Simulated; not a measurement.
The numbers below are computed, except where a source is named.
Species: the uranium ion U1.9+. Configuration: [Hg] 5f3 6p(up 3, down 2.1) 7s2 (fractional occupations, a model configuration).

Level of theory: scalar-relativistic Kohn-Sham, BLYP, spin-polarised, spherical densities, point nucleus; open shells are filled with parallel spins first (spin-orbit coupling, left out, can overturn this in heavy ions) (a radial shooting solver on a logarithmic mesh with Libxc functionals).

Energy parts (Ry):
| part | energy |
|---|---|
| total | -55958.1100 |
| kinetic | 65906.0275 |
| electron-nucleus | -141624.1750 |
| Hartree | 20705.1759 |
| exchange-correlation | -945.1385 |

Orbitals (lengths in bohr, moments of r in powers of bohr):
orbital  occ.  eigenvalue (Ry)      <r^2>
1s up       1        -8536.016  0.0002612
1s down     1        -8536.013  0.0002612
2s up       1        -1597.070   0.003904
2s down     1        -1597.069   0.003904
2p up       3        -1326.098   0.003496
2p down     3        -1326.096   0.003496
3s up       1        -404.1789    0.02501
3s down     1        -404.1573    0.02501
3p up       3        -329.0059    0.02685
3p down     3        -328.9833    0.02685
3d up       5        -264.0272    0.02236
3d down     5        -264.0093    0.02236
4s up       1        -103.9382     0.1156
4s down     1        -103.9218     0.1156
4p up       3        -79.39723     0.1351
4p down     3        -79.38303     0.1351
4d up       5        -54.77876     0.1475
4d down     5        -54.76333     0.1475
4f up       7        -28.68384     0.1473
4f down     7        -28.66110     0.1472
5s up       1        -24.11836     0.4973
5s down     1        -24.04395     0.4959
5p up       3        -16.54744     0.6343
5p down     3        -16.45016     0.6319
5d up       5         -8.60512     0.8876
5d down     5         -8.47989     0.8823
5f up       3         -1.54856      2.326
5f down     0         -1.39934      2.425
6s up       1         -4.84464      2.360
6s down     1         -4.67925      2.380
6p up       3         -2.97375      3.490
6p down   2.1         -2.83285      3.582
7s up       1         -1.21067      12.55
7s down     1         -1.18266      12.97

The highest occupied level is 7s down at -16.091 eV. The configuration is held as typed, so some empty levels lie below it. Spin moment in Bohr magnetons: 3.9.

Time and hardware: the run behind this took 0.4 s (wall time) on one thread (processor not recorded).
